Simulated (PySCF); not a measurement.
## Checking a proposed structure

A compound C9H18Si gives the data below (simulated from a calculation) and was assigned the structure `C1CC([C@@H]2CCC[SiH2]C2)C1`.

13C{1H} NMR (computed): δ 51.6 (C), 50.3 (CH), 45.9 (CH2, 2C), 36.6 (CH2, 2C), 28.1 (CH2, 2C), 24.6 (CH2).

1H NMR (400 MHz, computed): δ 3.86 (t, 3H), 1.85 (m, 1H), 1.70 (m, 2H), 1.49 (m, 2H), 1.42 (m, 2H), 1.41 (m, 2H), 1.38 (m, 2H), 1.17 (m, 2H), 0.86 (q, 2H).

- PBE0/pcSseg-1 with gauge-including orbitals
- structure optimised with PBE0-D3(BJ)/def2-SVP
- program: PySCF
- one computed conformer, equivalent nuclei averaged, relativity neglected, no solvent

Referencing at the same level of theory: TMS for 1H and 13C.

(1) Compare with the shifts computed for the proposed structure, pairing carbons in order of shift.

(2) Which isomer fits?

## Answers

(1) Atom-mapped SMILES (the numbers label the heavy atoms): `[CH2:1]1[CH2:2][CH:3]([C@@H:4]2[CH2:5][CH2:6][CH2:7][SiH2:8][CH2:9]2)[CH2:10]1`. Hydrogens are named by the atom that carries them.

```csv
atom,computed for proposal,given list,difference
C4,47.2,51.6,-4.4
C3,45.9,50.3,-4.4
C5,33.5,45.9,-12.4
C2,29.4,45.9,-16.5
C10,29.1,36.6,-7.5
C6,27.1,36.6,-9.5
C1,18.4,28.1,-9.7
C9,12.1,28.1,-16.0
C7,9.3,24.6,-15.3
```

The rms difference is 11.5 ppm and the largest -16.5 ppm at C2 (sp3 CH2 in a ring). The proposal also would give 9 carbon signals, not 6. The carbon types in order of shift don't match either: CH, CH, CH2, CH2, CH2, CH2, CH2, CH2, CH2 for the proposal against C, CH, CH2, CH2, CH2, CH2, CH2, CH2, CH2 in the data. The proposal doesn't fit.

(2) `InChI=1S/C9H18Si/c10-7-9-5-1-3-8(9)4-2-6-9/h8H,1-7H2,10H3/t8-,9+`.

1. Carbon types of the structure: 1 × C, 1 × CH, 7 × CH2, leaving 3 H on heteroatoms.
2. δC 51.6: quaternary sp3 carbon in a ring; aliphatic region, no heteroatom directly attached.
3. δC 45.9, 36.6, 28.1: sp3 CH2 in a ring; a saturated carbon with 2 carbon neighbours and no heteroatom attached.
4. δH 1.70, 1.49, 1.42, 1.41, 1.38, 1.17: hydrogen on an sp3 CH2 in a ring; far from electronegative atoms and π systems.
5. δH 0.86: hydrogen on an sp3 CH2 bonded to Si; an electropositive neighbour shields it, as in TMS itself.

Other isomers checked: C[C@H]1CC[Si]2(CCCC2)C1 (rms 13.1 ppm); C[C@H]1CCC[Si]12CCCC2 (rms 15.3 ppm).

This is the structure that produced the data.

Shifts are as computed. Against solution values, carbons near 30 ppm lie about +2 ppm off and those near 130 ppm about +5 ppm. Of 1211 compounds with measured shifts, 218 miss one by over three times the rms of a fit or turn the order of signals round; such compounds aren't used in these exercises. Multiplicities follow the n + 1 count of equivalent neighbours, as no J values were calculated; m marks all less simple cases, F and P coupling included.

Cost: 4 timed runs behind this (PBE0/pcSseg-1 NMR shielding; inputs of 28 atoms) took 67 s to 3.6 min of wall time each, on one thread of AMD EPYC or Arm Neoverse N1 (where recorded). Some hosts were shared with other jobs.
